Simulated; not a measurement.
Results of a calculation; reference values are marked as such.
All-electron atom: Pr+ in [Kr] 4d10 4f3.25 5s1.75 5p6 6s1 (fractional occupations, a model configuration).

Code: a radial shooting solver on a logarithmic mesh with Libxc functionals. Model: scalar-relativistic Kohn-Sham, PBE, spin-unpolarised, spherical densities, point nucleus.

Energy parts (hartree):
part                       energy
total                  -9236.7719
kinetic                 9810.6831
electron-nucleus      -22398.8215
Hartree                 3567.0135
exchange-correlation    -215.6469

Orbitals (lengths in bohr, moments of r in powers of bohr):
orbital  occ.  eigenvalue (hartree)      <r^2>
1s          2             -1536.972  0.0007895
2s          2             -247.4229    0.01253
2p          6             -221.3979    0.01001
3s          2             -53.52263    0.08472
3p          6             -45.28096    0.08476
3d         10             -33.71630    0.07214
4s          2             -10.79098     0.4375
4p          6              -8.10053     0.4950
4d         10              -4.25453     0.6155
5s       1.75              -1.64806      2.562
5p          6              -1.00420      3.533
6s          1              -0.29778      18.64
4f       3.25              -0.24772      2.019

The highest occupied level is 4f at -6.741 eV. The density falls to 0.001 e/bohr^3 at r = 4.64 bohr. Summed over all electrons, <r^2> = 62.37 bohr^2, which gives a Langevin (diamagnetic) susceptibility term of -49.4 x 10^-6 cm^3/mol.

Run time: the run behind this needed 0.2 s (wall time) on one thread (processor not recorded).
